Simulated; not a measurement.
Species: Cf LX. Configuration: [Kr] 4d3.

Method: scalar-relativistic Kohn-Sham, PBE, spin-polarised, spherical densities, finite nucleus; open shells are filled with parallel spins first (spin-orbit coupling, left out, can overturn this in heavy ions); Fermi nuclear charge, rms radius 5.84 fm (estimated from 0.836 A^(1/3) + 0.57 fm); computed with a radial shooting solver on a logarithmic mesh with Libxc functionals.

Energy parts (Ry):
| part | energy |
|---|---|
| total | -60261.4152 |
| kinetic | 73954.3322 |
| electron-nucleus | -144270.9114 |
| Hartree | 10836.0902 |
| exchange-correlation | -780.9262 |

Orbitals (lengths in bohr, moments of r in powers of bohr; r(90%) holds 90 % of the orbital's charge):
orbital	occ.	eigenvalue (Ry)	<r^4>	<1/r>	r(90%)
1s up	1	-10206.66	1.389e-07	138.0	0.0231
1s down	1	-10206.66	1.389e-07	138.0	0.0231
2s up	1	-2156.684	0.00001833	32.60	0.0814
2s down	1	-2156.313	0.00001833	32.61	0.0814
2p up	3	-1796.621	0.00001784	26.22	0.0808
2p down	3	-1796.294	0.00001783	26.23	0.0808
3s up	1	-731.2051	0.0006134	12.09	0.195
3s down	1	-731.0128	0.0006125	12.09	0.195
3p up	3	-631.7473	0.0007520	10.33	0.206
3p down	3	-631.5314	0.0007503	10.33	0.206
3d up	5	-556.1274	0.0005685	9.504	0.193
3d down	5	-555.8025	0.0005675	9.503	0.193
4s up	1	-342.4705	0.008931	5.786	0.378
4s down	1	-341.4945	0.008942	5.786	0.378
4p up	3	-306.1179	0.01140	5.127	0.402
4p down	3	-305.1593	0.01143	5.123	0.403
4d up	3	-276.0377	0.01166	4.753	0.407
4d down	0	-275.0767	0.01170	4.752	0.407

The highest occupied level is 4d up at -3755.7 eV. Spin moment in Bohr magnetons: 3. The density falls to 0.001 e/bohr^3 at r = 0.77 bohr. The electron density at the nucleus is 1.149e+07 e/bohr^3 (large components only).

Time and hardware: the calculation behind this took 0.19 s on one thread (processor not recorded).
